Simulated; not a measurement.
The numbers below are computed, except where a source is named.
Excited configurations of Cm IV: one electron is placed in a higher orbital outside [Rn] 5f6. The ground configuration is [Rn] 5f7. Code: a radial shooting solver on a logarithmic mesh with Libxc functionals. Model: non-relativistic Kohn-Sham, BLYP, spin-polarised, spherical densities, point nucleus; open shells are filled with parallel spins first (spin-orbit coupling, left out, can overturn this in heavy ions); relativity is left out, which matters for an element this heavy. Excitation = E - E(ground); binding = E(ion) - E, where the ion is the core of charge +4; n* = 4/sqrt(2 binding) in atomic units, and the quantum defect is n - n*.

| outer orbital | excitation (eV) | binding (eV) | n* | quantum defect | eigenvalue (eV) | <r> (bohr) |
|---|---|---|---|---|---|---|
| 6d | 16.178 | 31.145 | 2.644 | 3.356 | -26.321 | 2.253 |
| 6f | 32.892 | 14.431 | 3.884 | 2.116 | -11.978 | 4.179 |
| 7s | 21.476 | 25.847 | 2.902 | 4.098 | -22.734 | 3.346 |
| 7p | 25.799 | 21.524 | 3.180 | 3.820 | -18.842 | 3.770 |
| 7d | 32.127 | 15.196 | 3.785 | 3.215 | -13.321 | 4.885 |
| 7f | 37.827 | 9.496 | 4.788 | 2.212 | -8.230 | 7.378 |

The Delta-SCF ionisation energy is 47.323 eV (NIST Atomic Spectra Database: 37.7 eV, semi-empirical). Self-interaction in the functional shifts the binding energies and quantum defects, so they are the method's values and not measured ones. Relativity is left out here, which matters for elements this heavy. Open shells are spherical and high-spin; term and fine-structure splittings are not resolved.

Timing: 8 timed runs behind this took 0.34 to 0.42 s of wall time each (median 0.37 s), on one thread (processor not recorded).
